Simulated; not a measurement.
HGa (SMILES [GaH]), singlet, geometry from GFN2-xTB (such geometries of metal compounds can be far from the true shape).

Input for the program:
Input:
```yaml
crystal:
  periodic: [false, false, false]
  atoms:
    - {symbol: Ga, position_ang: [-0.00000000, -0.00000000, -0.05952365]}
    - {symbol: H, position_ang: [0.00000000, 0.00000000, 1.84523317]}
basis:
  gaussian:
    orbitals: def2-QZVP.json
hamiltonian:
  xc: r2scan
```
The basis file holds def2-QZVP in the JSON format of the Basis Set Exchange.

Task: What does this run give for the number of basis functions, total energy?

Result: 
The number of basis functions is 105 and the total energy comes out as -1925.4333 Eh.
